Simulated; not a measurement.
Members of the series CXY, Y = silyl; each row names its spin state. Isolated molecules, 0 K electronic values unless said otherwise. One relaxed conformer stands for each flexible species; it need not be the lowest. Strings in code marks are SMILES.

Quantity: adiabatic spin-state energy, in kJ/mol. The DFT solution of `N#C[C][SiH3]` and `[C-]#[N+][C][SiH3]` is unstable or spin-contaminated; the geometry comes from it.

Level 1: HSE06/cc-pVTZ // PBE0-D3(BJ)/def2-TZVP
Level 2: LC-ωPBE/cc-pVTZ // PBE0-D3(BJ)/def2-TZVP
Level 3: LDA/cc-pVTZ // PBE0-D3(BJ)/def2-TZVP
Level 4: PBE/cc-pVTZ // PBE0-D3(BJ)/def2-TZVP

```
species                                                    level 2  level 3  level 4
---------------------------------------------------------  -------  -------  -------
`N#C[C][SiH3]`: multiplicity 3 minus multiplicity 1         -119.5    -79.8    -88.8
`[C-]#[N+][C][SiH3]`: multiplicity 3 minus multiplicity 1    -80.6    -52.2    -58.4
`[SiH3][C]S`: multiplicity 3 minus multiplicity 1            17.87     57.4     44.3
```

What does level 1 give for each?


- `N#C[C][SiH3]`: multiplicity 3 minus multiplicity 1: -105.8
- `[C-]#[N+][C][SiH3]`: multiplicity 3 minus multiplicity 1: -69.4
- `[SiH3][C]S`: multiplicity 3 minus multiplicity 1: 30.67
